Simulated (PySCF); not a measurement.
An unknown is described by computed data only.

Formula: C6H14O2.

* 13C NMR: chemical shifts (computed TMS as zero) by class: 74.9 (1 C), 73.6 (1 C), 63.9 (1 C), 33.5 (1 C), 21.6 (1 C), 16.2 (1 C) ppm [GIAO CAM-B3LYP/pcSseg-1]
* Valence photoelectron: vertical ionisation energy: 9.54 eV [ΔSCF B3LYP/def2-SVPD]
* Dipole: 2.79 D [B3LYP/def2-SVPD]
* UV, first state: lowest singlet excitation: 6.96 eV (178 nm, f = 0.008) [TDDFT B3LYP/def2-SVPD]
* Rotational structure: rotational constants A, B, C: 7.677, 0.640, 0.613 GHz [PBE0-D3(BJ)/def2-SVP]
* XPS: C1s 290.6, C1s 290.7, C1s 290.8, C1s 292.1, C1s 292.1, C1s 292.1, O1s 538.4, O1s 538.4 eV [ΔSCF SCAN, pcX-2 on the ionised atom, pcseg-1 elsewhere, spin-free X2C]
* NMR, other nuclei: isotropic shieldings of nuclei other than C and H, by class: 298 (1 O), 314 (1 O) ppm [GIAO CAM-B3LYP/pcSseg-1]
* 1H NMR: chemical shifts (computed TMS as zero) by class: 3.63 (2 H), 3.45 (2 H), 3.24 (2 H), 1.65 (1 H), 1.40 (2 H), 1.07 (3 H), 0.99 (2 H) ppm [GIAO CAM-B3LYP/pcSseg-1]
* Triplet: lowest triplet excitation (Tamm–Dancoff): 6.84 eV [TDA B3LYP/def2-SVPD]

Electronic properties: PySCF, gas phase, density fitting. Levels stand in brackets. The structure is a single PBE0-D3(BJ)/def2-SVP conformer in the gas phase; no vibrational or solvent corrections. Each NMR value is the plain mean over a class of atoms that symmetry, rotation or inversion makes alike.

Question: What is the compound? Reason from the data.

Answer: Numbering: `[CH3:1][CH2:2][CH2:3][CH2:4][O:5][CH2:6][CH2:7][OH:8]`. Its formula, C6H14O2, gives 0 degrees of unsaturation, so no ring and no π bond. 6 carbons fall into 6 classes; from least to most shielded: sp3 carbon bound to oxygen [C4] (74.9 ppm), sp3 carbon bound to oxygen [C6] (73.6 ppm), carbinol carbon (C–OH) [C7] (63.9 ppm), chain CH2 carbon [C3] (33.5 ppm), chain CH2 carbon [C2] (21.6 ppm), methyl carbon [C1] (16.2 ppm). Hydrogen classes from least to most shielded: 2 H on a carbinol carbon (C–OH), C7 (3.63 ppm), 2 H on an sp3 carbon bound to oxygen, C4 (3.45 ppm, a mean of values up to 0.6 ppm apart in this geometry), 2 H on an sp3 carbon bound to oxygen, C6 (3.24 ppm, a mean of values up to 0.6 ppm apart in this geometry), 1 H on an alcohol oxygen, O8 (1.65 ppm), 2 H on a chain CH2 carbon, C3 (1.40 ppm), 3 H on a methyl carbon, C1 (1.07 ppm), 2 H on a chain CH2 carbon, C2 (0.99 ppm). The other shieldings belong to: 298 ppm, ether oxygen [O5]; 314 ppm, alcohol oxygen [O8]. The core levels belong to: C1s 290.6 eV, chain CH2 carbon [C3]; C1s 290.7 eV, methyl carbon [C1]; C1s 290.8 eV, chain CH2 carbon [C2]; C1s 292.1 eV, sp3 carbon bound to oxygen [C6]; C1s 292.1 eV, sp3 carbon bound to oxygen [C4]; C1s 292.1 eV, carbinol carbon (C–OH) [C7]; O1s 538.4 eV, ether oxygen [O5]; O1s 538.4 eV, alcohol oxygen [O8]. The first electron is taken from the HOMO, whose largest Löwdin shares are 0.42 on the ether oxygen, 0.15 on the alcohol oxygen, 0.09 on an sp3 carbon bound to oxygen and 0.07 on an sp3 carbon bound to oxygen. The optimised geometry has point group C1 and is an asymmetric top. Structure: 2-butoxyethanol (`CCCCOCCO`). Computed isomers that give other values at the same levels: `C[C@H](CO)CCCO` (rotational constant A: 3.605 GHz; this holds for the one conformer computed); `CCCC(OC)OC` (rotational constant A: 2.645 GHz; this holds for the one conformer computed); `C[C@H](O)CC(C)(C)O` (core binding energies: C1s 290.3, C1s 290.4, C1s 290.7, C1s 290.8, C1s 291.6, C1s 292.3, O1s 537.6, O1s 538.8 eV). The assignments are read from this structure; whether some other isomer fits the data as well wasn't checked.

Time and hardware: 7 timed runs behind this (inputs of 22 atoms) took 48 s to 6.6 min of wall time each (median 2.9 min), on one thread (processor not recorded). Of these: CAM-B3LYP/pcSseg-1 NMR shielding, 48 s; PBE0-D3(BJ)/def2-SVP geometry optimisation (3 runs), 2.4 to 4.7 min each; TDDFT B3LYP/def2-SVPD, 6.6 min. The times give a sense of scale, and aren't a controlled comparison.
